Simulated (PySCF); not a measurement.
NICS in rings of unrelated molecules.

NICS is the negative of the GIAO shielding at a point without a nucleus: at the ring centre (0) and 1 Å above and below it (1); zz is the component along the ring normal. Level: GIAO PBE0/pcSseg-1 (PySCF, non-relativistic, gas phase) on the GFN2-xTB geometries, one conformer each. Atom numbers follow the mapped SMILES.

Task: Order these rings by mean NICS(1)zz, lowest (most negative) first (ppm).
A. ring C4–C5–C6–C7 in `[CH3:1][CH:2]([CH3:3])[C@@H:4]1[CH2:5][CH:6]=[C:7]1[F:8]`
B. ring C4–C5–C6–C7–C8 in `[CH2:1]=[C:2]([F:3])[CH:4]1[CH2:5][CH2:6][CH2:7][CH2:8]1`
C. ring C3–C4–C5–N6–C7–C8 in `[S-:1][CH2:2][c:3]1[cH:4][cH:5][n:6][cH:7][cH:8]1` (charge -1)
D. ring C4–C5–N6 in `[CH3:1][C:2]#[C:3][C@@H:4]1[CH:5]=[N:6]1`
E. ring C3–C4–C5–C6–C7–C8 in `[F:1][CH2:2][C:3]1=[CH:4][CH2:5][CH2:6][CH2:7][CH2:8]1`
F. ring C3–C4–C5–C6–S7–C8 in `[H]/[N:1]=[CH:2]/[c:3]1[cH:4][cH:5][cH:6][s+:7][cH:8]1` (charge +1)

Result: F (-24.7), D (-19.7), C (-18.1), B (-3.8), A (-1.7), E (2.3).

```tsv
SMILES	ring	NICS(0)	NICS(1)	NICS(1)zz	HOMA	rms pucker (Å)	ring atoms with four or more neighbours
[H]/N=C/c1ccc[s+]c1	6-membered ring with S; formal bonds all aromatic	-7.0	-10.5	-24.7	0.98	0.00	0
CC#C[C@@H]1C=N1	3-membered ring with N; formal bonds 1 double, 2 single	-31.7	-9.1	-19.7	–	0.00	1
[S-]Cc1ccncc1	6-membered ring with N; formal bonds all aromatic	-4.1	-7.6	-18.1	0.97	0.00	0
C=C(F)C1CCCC1	5-membered carbocycle; formal bonds all single	-5.8	-3.9	-3.8	–	0.18	5
CC(C)[C@@H]1CC=C1F	4-membered carbocycle; formal bonds 1 double, 3 single	-8.9	-3.2	-1.7	–	0.00	2
FCC1=CCCCC1	6-membered carbocycle; formal bonds 1 double, 5 single	-0.5	-2.0	2.3	–	0.21	4
```

NICS(0) gives another order. The isotropic NICS(1) gives the same order. HOMA uses Krygowski's 1993 parameters; it is left out where a ring has a four-coordinate atom, a triple bond, no multiple bond or a kind of bond without parameters. NICS(1) and NICS(1)zz are means over the two faces.

Cost: 6 timed runs behind this (PBE0/pcSseg-1 NMR shielding; inputs of 11 to 19 atoms) took 7 to 39 s of wall time each (median 25 s), on one thread of various AMD EPYC, Arm Neoverse and Intel Xeon processors. The hosts were shared with other jobs, which can slow a run.
